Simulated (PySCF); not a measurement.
Molecule: (difluoromethyl)benzene, C₇H₆F₂.

Bonds (- single, = double, # triple, : aromatic): F1-C2, C2-F3, C2-C4, C4:C5, C5:C6, C6:C7, C7:C8, C8:C9, C9:C4. C2 carries H10; C5 carries H11; C6 carries H12; C7 carries H13; C8 carries H14; C9 carries H15.

Frames of a GFN2-xTB Langevin trajectory at 300 K; GIAO PBE0/pcSseg-1 shieldings in PySCF 2.14, gas phase, non-relativistic; equivalent atoms averaged within each frame.

δ = σ(ref) − σ, references computed at the same level: CFCl3 for ¹⁹F (σ = 170.95 ppm); TMS for ¹³C (σ = 186.93 ppm) and ¹H (σ = 31.72 ppm). The references are static minima.

Problem. How do the shifts (ppm) fluctuate along the trajectory?

Solution. 
```csv
time (fs),F1/F3,C4,C7,C5/C9,C6/C8,C2,H11/H15,H13,H12/H14,H10
optimised geometry,-116.2,142.4,136.5,133.0,134.2,122.8,7.93,7.81,7.80,6.79
250,-97.2,144.3,143.9,136.2,134.0,126.3,8.44,7.85,7.81,6.49
425,-119.4,139.4,139.6,138.1,136.2,123.8,8.69,8.38,7.70,6.27
625,-114.2,139.6,138.9,132.3,137.7,122.0,7.41,7.31,7.73,6.78
800,-110.7,142.0,133.3,134.2,134.0,120.8,8.42,7.68,7.75,7.61
1000,-104.0,144.3,144.3,137.9,136.0,124.1,8.10,9.09,8.20,6.25
mean of frames,-109.1,141.9,140.0,135.7,135.6,123.4,8.21,8.06,7.84,6.68
standard deviation,8.7,2.4,4.5,2.5,1.6,2.1,0.50,0.69,0.21,0.56
```

5 frames give an uncertainty of the mean of about the standard deviation over 2.2 at best, since frames this close in time may not be independent; classical motion lacks zero-point vibration, and the reference would need the same averaging.

Cost: 5 timed runs behind this (PBE0/pcSseg-1 NMR shielding; inputs of 15 atoms) needed 21 to 25 s of wall time each (median 21 s), on one thread of Intel Xeon Platinum 8488C (where recorded). Some hosts were shared, so the times are rough.
